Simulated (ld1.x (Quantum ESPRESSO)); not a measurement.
## Scattering properties, PAW potential for plutonium

```json
{"Element": "plutonium (Pu)", "Generator": "ld1.x (Quantum ESPRESSO) 7.5", "Type": "PAW", "Functional": "PBE", "Relativity": "scalar-relativistic", "Frozen core": "[Xe] 4f14 5d10", "Valence charge": "16", "Reference configuration": "5f6 6s2 6p6 6d0 7s1 7p0 (charge +1)", "Partial waves": "6s (bound): rcut 1.80, rcutus 2.15 bohr; 7s (bound): rcut 1.80, rcutus 2.15 bohr; 6p (bound): rcut 2.75, rcutus 3.00 bohr; 7p (bound, empty): rcut 2.75, rcutus 3.00 bohr; 6d (bound, empty): rcut 1.95, rcutus 2.65 bohr; 6d channel at 0.05 Ry: rcut 1.95, rcutus 2.65 bohr; 5f (bound): rcut 0.90, rcutus 1.10 bohr; 5f channel at -0.2 Ry: rcut 0.90, rcutus 1.10 bohr", "Local potential": "all-electron potential smoothed inside 1.35 bohr (lloc = -1)", "Core correction": "Bessel-smoothed model core inside 1.05 bohr", "Augmentation charge": "PSQ, inside the norm-conserving radii"}
```

The phase is arctan(r·u′/u) with u = r·R(r), unwrapped; energies in Ry, scanned from -6 to 5 Ry. A pole is an energy at which the radial function vanishes at the test radius. The pseudo phase is shifted by a multiple of π to meet the all-electron one at the reference energy, and phase errors are pseudo minus all-electron; the curves can meet again beyond the range given. Levels narrower than the energy grid can be missing from the lists of poles.

```tsv
channel	radius (bohr)	reference energy (Ry)	poles, all-electron	poles, pseudo	unbroken range about the reference energy with phases within 0.05 rad	phase error 1 Ry above the reference energy (rad)
s	3.24	-0.66	-4.04, 1.30	-4.04, 1.29	below 3.4	-0.001
p	3.24	-0.37	-1.97, 2.88	-1.96	-2.2 to -0.1	+1.167
d	3.24	-0.50	0.25	0.25, 3.21	below 1.9	-0.000
f	3.24	-0.60	-0.53, 2.95	-0.53, 2.94	the whole range	-0.000
```

The ghost test of this file was not conclusive. Its overlap operator is not positive definite in a basis up to 400 Ry (lowest eigenvalue s -0.11, p -0.49), so the file is unfit for use: the generalised eigenproblem breaks down once the basis is large enough, and its test numbers describe a broken file.

Phases in the f channel:

```
E (Ry)  all-electron  pseudo
 -6.00         1.445   1.445
 -5.74         1.443   1.443
 -5.48         1.440   1.440
 -5.22         1.437   1.437
 -4.96         1.433   1.433
 -4.70         1.429   1.429
 -4.44         1.425   1.425
 -4.18         1.421   1.421
 -3.92         1.416   1.416
 -3.66         1.411   1.411
 -3.40         1.405   1.405
 -3.14         1.398   1.398
 -2.88         1.391   1.391
 -2.62         1.382   1.382
 -2.36         1.372   1.372
 -2.10         1.360   1.360
 -1.84         1.345   1.345
 -1.58         1.325   1.325
 -1.32         1.298   1.298
 -1.06         1.252   1.252
 -0.80         1.109   1.109
 -0.54        -1.532  -1.531
 -0.28        -1.806  -1.806
 -0.02        -1.898  -1.898
  0.24        -1.995  -1.995
  0.50        -2.145  -2.145
  0.76        -2.437  -2.438
  1.02        -3.073  -3.076
  1.28        -3.850  -3.853
  1.54        -4.252  -4.254
  1.80        -4.439  -4.441
  2.06        -4.544  -4.545
  2.32        -4.611  -4.612
  2.58        -4.659  -4.660
  2.84        -4.698  -4.699
  3.10        -4.731  -4.732
  3.36        -4.761  -4.763
  3.62        -4.792  -4.793
  3.88        -4.825  -4.827
  4.14        -4.864  -4.867
  4.40        -4.915  -4.920
  4.66        -4.990  -4.998
  4.92        -5.119  -5.136
```

Run time: the calculation behind this took 1.5 s of wall time on one thread (processor not recorded).
